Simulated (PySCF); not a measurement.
# Excited states of Rn (radon, neutral)

Ground state [Rn], ¹S. All numbers are calculated (PySCF 2.14, the spin-free X2C one-electron Hamiltonian (Gaussian nucleus), in x2c-SVPall with two added diffuse shells each of s, p type (9s9p4d2f, 70 functions)). Vertical excitation energies in eV without spin-orbit coupling; excited terms of each kind are numbered among those the solver found. Frozen: [Xe] 4f14.

| term | leading excitation | EOM-EE-CCSD |
| --- | --- | --- |
| 1 3P° | 6p → s | 7.615 |
| 1 1P° | 6p → s | 7.866 |
| 1 3S | 6p → p | 8.962 |
| 1 3D | 6p → p | 9.216 |
| 1 1D | 6p → p | 9.266 |
| 1 3P | 6p → p | 9.349 |
| 1 1P | 6p → p | 9.353 |
| 1 1S | 6p → p | 9.416 |
| 2 3P° | 6p → s | 11.635 |
| 2 3S | 6p → p | 11.764 |

The spin-orbit splitting of the hole, absent here, rivals or exceeds the spacing of these terms, so the LS terms are model states.

Only the lower part of the computed list is shown. The solver can miss terms. Rydberg members are limited by the diffuse functions of the basis.

Run time: the PySCF run behind this needed 16 s (wall time) on one thread of Arm Neoverse V2. The host was shared with other jobs.
